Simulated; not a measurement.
The input (input.yaml):

```yaml
crystal:
  periodic: [false, false, false]
  atoms:
    - { symbol: C, position_ang: [-1.378341, 0.239103, 0.626132] }
    - { symbol: C, position_ang: [0.06085, 0.365454, 0.151564] }
    - { symbol: Si, position_ang: [1.225353, -1.083575, 0.707297] }
    - { symbol: C, position_ang: [0.133828, 0.610383, -1.364753] }
    - { symbol: Cl, position_ang: [-0.75921, 2.001387, -1.958062] }
    - { symbol: H, position_ang: [-1.942366, 1.152339, 0.38628] }
    - { symbol: H, position_ang: [-1.453011, 0.151597, 1.740273] }
    - { symbol: H, position_ang: [-1.83569, -0.678379, 0.202618] }
    - { symbol: H, position_ang: [0.505862, 1.222694, 0.692269] }
    - { symbol: H, position_ang: [2.478163, -0.915131, 0.022401] }
    - { symbol: H, position_ang: [0.68186, -2.467692, 0.398052] }
    - { symbol: H, position_ang: [1.378418, -0.877171, 2.078329] }
    - { symbol: H, position_ang: [1.210383, 0.738314, -1.712001] }
    - { symbol: H, position_ang: [-0.38097, -0.239075, -1.956641] }
basis:
  gaussian: { orbitals: STO-3G }
hamiltonian:
  xc: pbe0
  dispersion: d4
md:
  timestep: 0.5
  n_steps: 400
  ensemble: nvt_nose_hoover
  temperature: 300.0
  initial_velocities: maxwell_boltzmann
  seed: 480296
scf:
  lower_state_search: "off"
```

Launched with:

```bash
$ dft run input.yaml --threads 1 --pin off --max-ram 2048MiB --backend cpu --events-out ev --progress --plain --runs-dir out
```

Hardware: 1 thread of Arm Neoverse V1, with other jobs on the host.

Question: Roughly how long does this run take, and how much memory?

Answer: 16 min, with a peak of 0.1 GiB, for 401 ionic steps.
